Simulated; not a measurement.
Isolated molecules relaxed with PBE0-D4/def2-TZVP; ΔE leaves out vibrations. CCSD(T)/CBS adds triple-zeta CCSD(T) − MP2 to the extrapolated MP2 energy (def2 sets, frozen cores). This one scheme is used for every species. Double bonds are as drawn, so ΔE can hold a change between cis and trans. For Br outer-core shells are correlated without core-valence functions, which leaves a few kJ/mol of doubt a bond. Scalar relativity is left out up to krypton.

`C/C=C(\C)Br` + `[AlH3]` → `C/C=[C](\[AlH2])Br` + CH₄  (formal exchange of groups at a C–C bond)

```tsv
level	ΔE (eV)
CCSD/def2-TZVPP	-0.54
MP2/def2-QZVPP	-0.58
```

(1) What does CCSD(T)/CBS give? (Estimate.)

Largest T1 diagnostic among the species: 0.010.

Answers

(1) Computed: -0.59 eV. The listed levels differ from it by 0.05, 0.01 eV.

In def2-TZVPP, CCSD(T) changes the Hartree–Fock value by −0.03 eV (the triples alone add −0.02 eV) and MP2 changes it by −0.04 eV.

CCSD(T)/CBS has its own doubt, a few kJ/mol and more with outer-core shells, so smaller differences from it don't rank the levels.

Wall times of runs on species here (4 to 12 atoms): PBE0-D4/def2-TZVPP single point (4 runs), 0.25 to 4.5 s each; CCSD(T)/def2-TZVPP single point (4 runs), 0.55 s to 6.3 min each. They ran on 2 to 4 threads of Arm Neoverse V1 (where recorded). Some hosts were shared, and the program was a development build.
